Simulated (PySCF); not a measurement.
Electrostatic solvation of a mixed set.

Computed with PySCF at PBE0/pcSseg-1, non-relativistic, each on one gas-phase PBE0-D3(BJ)/def2-SVP geometry that isn't relaxed in the solvent. The solvent is an IEF-PCM continuum (van der Waals radii × 1.2). The model holds no explicit solvent molecules, cavitation or dispersion. Spin–orbit coupling is left out although an atom past zinc is present.

Problem. Order them by E(solvent) − E(gas) in chloroform (ε = 4.711), most negative first (kJ/mol).
A. `[CH2:1]=[CH:2][Si:3]1([O:4][SiH3:5])[CH2:6][CH2:7][CH2:8]1` with C1–C2–Si3–O4 -133°, C2–Si3–O4–Si5 -172°, C2–Si3–C6–C7 94°, Si3–C6–C7–C8 23°, C6–C7–C8–Si3 -23°, C2–Si3–C8–C7 -93°
B. `[AsH3+:1][GaH2-:2][CH:3]1[CH2:4][CH2:5][CH2:6][CH2:7]1` with As1–Ga2–C3–C4 -62°, Ga2–C3–C4–C5 169°, C3–C4–C5–C6 -25°, C4–C5–C6–C7 0°, C5–C6–C7–C3 25°
C. `[CH3:1][CH:2]([CH3:3])[Si@H:4]([OH:5])[C:6]#[C:7][SiH3:8]` with C1–C2–Si4–O5 -179°, C2–Si4–O5–H -89°
D. `[CH:1]#[C:2][SiH2:3][O:4][SiH2:5][CH:6]([CH3:7])[CH3:8]` with C2–Si3–O4–Si5 4°, Si3–O4–Si5–C6 28°, O4–Si5–C6–C7 180°
E. `[CH:1]#[C:2][CH2:3][C@@H:4]([CH3:5])[SiH2:6][O:7][SiH3:8]` with C2–C3–C4–C5 60°, C3–C4–Si6–O7 -60°, C4–Si6–O7–Si8 -70°

Solution. B (-15.7), C (-14.3), E (-11.0), D (-8.9), A (-6.4).

| SMILES | charge | ΔE (kJ/mol) | polarisation term (kJ/mol) | HOMO shift (eV) | dipole gas (D) | dipole solvent (D) | atoms |
| --- | --- | --- | --- | --- | --- | --- | --- |
| [AsH3+][GaH2-][CH]1CCCC1 | 0 | -15.7 | -18.3 | +0.01 | 3.10 | 4.02 | 21 |
| CC(C)[Si@H](O)C#C[SiH3] | 0 | -14.3 | -15.2 | +0.05 | 1.56 | 1.83 | 20 |
| C#CC[C@@H](C)[SiH2]O[SiH3] | 0 | -11.0 | -11.8 | -0.04 | 0.66 | 0.76 | 20 |
| C#C[SiH2]O[SiH2]C(C)C | 0 | -8.9 | -9.5 | +0.07 | 1.72 | 2.05 | 20 |
| C=C[Si]1(O[SiH3])CCC1 | 0 | -6.4 | -6.8 | +0.07 | 0.59 | 0.73 | 20 |

The polarisation term is half the interaction of the solute with the induced surface charges.

Time and hardware: 10 timed runs behind this (PBE0/pcSseg-1 NMR shielding; inputs of 20 to 21 atoms) needed 33 s to 2.8 min of wall time each (median 66 s), on one thread of various Arm Neoverse and Intel Xeon processors. The hosts were shared, so the times are rough.
